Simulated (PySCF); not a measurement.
Species: C4H13FSi3.
SMILES with atom numbers: `[CH3:1][Si@@H:2]1[CH2:3][Si@H:4]([CH2:5][SiH3:6])[C@H:7]1[F:8]`

Structure used (GFN2-xTB), in Å, numbered top down from 1:
```xyz
21
C4H13FSi3 angstrom
C     -2.7959    0.3501    1.2087
Si    -2.1085   -0.1743   -0.4795
C     -0.9201   -1.6820   -0.3896
Si     0.6193   -0.6425   -0.8904
C      1.9083   -0.4262    0.4833
Si     3.2079    0.9213    0.1535
C     -0.5779    0.8734   -1.0439
F     -0.6897    1.3561   -2.3524
H     -2.0029    0.4469    1.9443
H     -3.5045   -0.3837    1.5788
H     -3.3114    1.3032    1.1484
H     -3.1528   -0.2526   -1.5035
H     -0.8592   -2.1612    0.5843
H     -1.1618   -2.4663   -1.1011
H      1.2189   -1.0175   -2.1727
H      1.3958   -0.2018    1.4188
H      2.4141   -1.3782    0.6377
H      4.1464    0.9734    1.2808
H      3.9460    0.6025   -1.0694
H      2.5524    2.2232    0.0274
H     -0.3334    1.7533   -0.4433
```

NICS = −σ at a ghost point: NICS(0) at the centroid of the ring atoms, NICS(1) 1 Å to either side along the normal of their mean plane, zz for the tensor component along that normal. Level: GIAO PBE0/pcSseg-1 (PySCF, non-relativistic, gas phase) on the GFN2-xTB geometry, one conformer.

Ring bond lengths (Å), with Mayer bond orders in brackets: Si2–C3 1.922 (0.91), C3–Si4 1.924 (0.91), Si4–C7 1.938 (0.86), C7–Si2 1.939 (0.86).

Problem. What do the NICS probes read (ppm)?

Solution. 
```tsv
ring	type	NICS(0)	NICS(1), two faces	NICS(1)zz, two faces	rms pucker (Å)	centre to ring atoms, mean (Å)
Si2–C3–Si4–C7	4-membered ring with 2 Si; formal bonds all single	0.6	0.3 / -2.4	5.7 / 3.3	0.01	1.36
```

Problem. What do they say, and how far can they be read as aromaticity?

Solution. 
- Si2–C3–Si4–C7: mean NICS(1)zz 4.5 ppm, deshielded. Si2, C3, Si4, C7 have four or more neighbours; no verdict on aromaticity is drawn.

Problem. Give the inner angles of the rings and the Hirshfeld charges of the ring atoms.

Solution. 
- Si2–C3–Si4–C7: Si2 87.1° (+0.371 e), C3 93.4° (-0.263 e), Si4 87.1° (+0.360 e), C7 92.4° (-0.123 e); sum 359.9° against 360° for a flat convex ring.

Problem. How shielded are the nuclei of the rings and their hydrogens (means over atoms taken as equivalent)?

Solution. 
```json
{"atoms": "Si2", "environment": "SiH silicon", "σ isotropic (ppm)": "357.7", "principal values of the symmetric part, first atom (ppm)": "325.3, 366.5, 381.3"}
{"atoms": "C3", "environment": "sp3 carbon bound to silicon", "σ isotropic (ppm)": "187.5", "principal values of the symmetric part, first atom (ppm)": "174.6, 188.7, 199.3"}
{"atoms": "Si4", "environment": "SiH silicon", "σ isotropic (ppm)": "355.7", "principal values of the symmetric part, first atom (ppm)": "321.6, 370.7, 374.7"}
{"atoms": "C7", "environment": "sp3 C–F carbon", "σ isotropic (ppm)": "89.9", "principal values of the symmetric part, first atom (ppm)": "38.4, 79.1, 152.3"}
{"atoms": "H12", "environment": "Si–H hydrogen", "σ isotropic (ppm)": "26.60", "principal values of the symmetric part, first atom (ppm)": "23.6, 24.8, 31.3"}
{"atoms": "H13", "environment": "methylene hydrogen", "σ isotropic (ppm)": "31.72", "principal values of the symmetric part, first atom (ppm)": "28.2, 29.2, 37.8"}
{"atoms": "H14", "environment": "methylene hydrogen", "σ isotropic (ppm)": "30.84", "principal values of the symmetric part, first atom (ppm)": "26.7, 27.6, 38.2"}
{"atoms": "H15", "environment": "Si–H hydrogen", "σ isotropic (ppm)": "26.63", "principal values of the symmetric part, first atom (ppm)": "23.4, 25.7, 30.8"}
{"atoms": "H21", "environment": "methine hydrogen", "σ isotropic (ppm)": "26.25", "principal values of the symmetric part, first atom (ppm)": "24.1, 25.2, 29.4"}
```

The run took 70 s wall on one thread, Arm Neoverse N1 (aarch64), shared host, and the process peaked at 1.1 GiB of memory. This is the whole shielding run at PBE0/pcSseg-1, SCF included.
